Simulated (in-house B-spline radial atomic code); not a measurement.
Binding energies in Fm VII (Fm6+)

NIST's tabulated ground configuration is [Rn] 5f8; each binding energy is the energy of the ion with one electron taken from that subshell, relaxed, less that of the parent. Computed with a radial B-spline atomic code at the basis-set limit: Dirac-Hartree-Fock, average of configuration, Fermi nucleus of rms radius 5.88517 fm. Energies include first-order Breit, QED and recoil terms.

| subshell | X-ray name | binding energy (eV) | -ε (eV) | relaxation (eV) |
| --- | --- | --- | --- | --- |
| 2s | L1 | 27684.8 | 27895.4 | 66.1 |
| 2p1/2 | L2 | 26741.2 | 26960.3 | 72.6 |
| 2p3/2 | L3 | 20966.9 | 21108.8 | 64.6 |
| 3s | M1 | 7316.7 | 7385.4 | 37.3 |
| 3p1/2 | M2 | 6887 | 6957.1 | 39.1 |
| 3p3/2 | M3 | 5517 | 5567.4 | 34.7 |
| 3d3/2 | M4 | 4856.3 | 4906.4 | 38.8 |
| 3d5/2 | M5 | 4596 | 4641.3 | 37.4 |
| 4s | N1 | 2060.1 | 2085.5 | 17.3 |
| 4d3/2 | N4 | 1172.6 | 1190.3 | 15.8 |
| 4d5/2 | N5 | 1106 | 1122.2 | 15.1 |
| 5s | O1 | 556.8 | 565.4 | 6.6 |
| 5p1/2 | O2 | 472.5 | 480.6 | 6.4 |
| 5p3/2 | O3 | 376.1 | 381.9 | 5.1 |
| 5d3/2 | O4 | 249.7 | 254.4 | 4.5 |
| 5d5/2 | O5 | 235.1 | 239.3 | 4.2 |
| 6s | P1 | 150.8 | 152.4 | 1.1 |
| 6p1/2 | P2 | 120.7 | 122.0 | 1.0 |
| 6p3/2 | P3 | 100.7 | 101.4 | 0.6 |
| 5f | - | 95.58 | 97.93 | 2.54 |

Relaxation = -ε minus the binding energy without Breit, QED and recoil terms.

Emission lines follow as differences of binding energies, with λ = 12398.42 eV·Å / E:

```csv
line,holes,energy (eV),wavelength (Å)
L3-M5,2p3/2 → 3d5/2,16370.9,0.75735
L2-M4,2p1/2 → 3d3/2,21884.9,0.56653
L1-M3,2s → 3p3/2,22167.8,0.5593
L3-M1,2p3/2 → 3s,13650.2,0.9083
L2-N4,2p1/2 → 4d3/2,25568.6,0.48491
```

Task: What does it cost to remove both a 3p3/2 and a 3p1/2 electron?

Result: 12509 eV, which is 105.1 eV more than the two single binding energies together.

Task: What does it cost to remove both a 4s and a 4d3/2 electron?

Result: 3279.4 eV, which is 46.69 eV more than the two single binding energies together.

Task: What does it cost to remove both a 3s and a 3p1/2 electron?

Result: 14304 eV, which is 100.3 eV more than the two single binding energies together.

Time and hardware: 39 timed runs behind this needed 2.3 to 3.1 s of wall time each (median 2.4 s), on one thread (processor not recorded).
